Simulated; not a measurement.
The mean radii <r> (bohr) of the occupied orbitals of an atom or ion are listed with their occupations. Calculated with a radial shooting solver on a logarithmic mesh with Libxc functionals: Dirac Kohn-Sham, B86b exchange with PBE correlation, spin-unpolarised, spherical densities, point nucleus.

| orbital | occ. | <r> |
|---|---|---|
| 1s1/2 | 2 | 0.01100 |
| 2s1/2 | 2 | 0.04529 |
| 2p1/2 | 2 | 0.03589 |
| 2p3/2 | 4 | 0.04810 |
| 3s1/2 | 2 | 0.1191 |
| 3p1/2 | 2 | 0.1111 |
| 3p3/2 | 4 | 0.1328 |
| 3d3/2 | 4 | 0.1136 |
| 3d5/2 | 6 | 0.1197 |
| 4s1/2 | 2 | 0.2564 |
| 4p1/2 | 2 | 0.2530 |
| 4p3/2 | 4 | 0.2937 |
| 4d3/2 | 4 | 0.2862 |
| 4d5/2 | 6 | 0.2974 |
| 4f5/2 | 6 | 0.2782 |
| 4f7/2 | 8 | 0.2835 |
| 5s1/2 | 2 | 0.5151 |
| 5p1/2 | 2 | 0.5283 |
| 5p3/2 | 4 | 0.6120 |
| 5d3/2 | 4 | 0.6599 |
| 5d5/2 | 6 | 0.6872 |
| 6s1/2 | 2 | 1.111 |
| 6p1/2 | 2 | 1.222 |
| 6p3/2 | 4 | 1.496 |
| 5f5/2 | 6 | 0.8898 |
| 5f7/2 | 8 | 0.9169 |
| 7s1/2 | 2 | 3.154 |
| 6d3/2 | 3 | 2.470 |

Name the element and its charge. Open shells, if any, fill j = l - 1/2 first.

Answer. Z = 105, dubnium, charge 0: Db in [Rn] 5f14 6d3 7s2. The 1s radius gives Z: for a bare nucleus <r> = (2 gamma + 1)/(2Z) with gamma = sqrt(1 - (Z/c)^2), 0.01088 bohr for Z = 105, and screening makes it slightly larger (0.01100 here). The occupations add up to 105, and the charge is Z minus that.

Timing: the run behind this took 0.43 s of wall time on one thread (processor not recorded).
